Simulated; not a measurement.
**Worked example: hopping rate and mobility from the reorganisation energy**

Ga2(mu-OiPr)2(Me)4 (C10H26Ga2O2), SMILES CC(C)[O][Ga]([CH3])[CH3].CC(C)[O][Ga]([CH3])[CH3] (of the two monomers; the molecule is their bridged dimer), neutral, multiplicity 1.

Geometry optimised at B3LYP-D3(BJ)/def2-SVP. The values are those of a single conformer.

Four-point relaxation energies from B3LYP-D3(BJ)/def2-SVP, gas phase: hole: ion 190 meV, neutral 1205 meV. Assume, for the exercise, a transfer integral of 50 meV, an outer reorganisation energy of 50 meV, equal site energies, a hop of 5.0 Å along one direction and 298.15 K (kT = 25.69 meV).

**Question.** Find the Marcus rate and the mobility.

**Answer.** 
k = (2π/ħ) t² (4π λ kT)^(−1/2) exp(−λ/4kT), ħ = 6.582×10⁻¹³ meV s; for a chain D = k a² and μ = e D/kT.
Hole: λ = 190 + 1205 + 50 = 1445 meV, barrier λ/4 = 361 meV, k = 2.7e7 s⁻¹, μ = 2.7e-6 cm²/(V s).
The formula assumes harmonic surfaces of equal curvature, for which the two relaxation energies would be equal. Here they are 190 and 1205 meV, so the barrier λ/4 and the rate are formal values, not predictions. It also assumes non-adiabatic hopping: t must be well under λ, and small enough that most passes through the crossing don't transfer the charge. Disorder and quantum modes are left out.
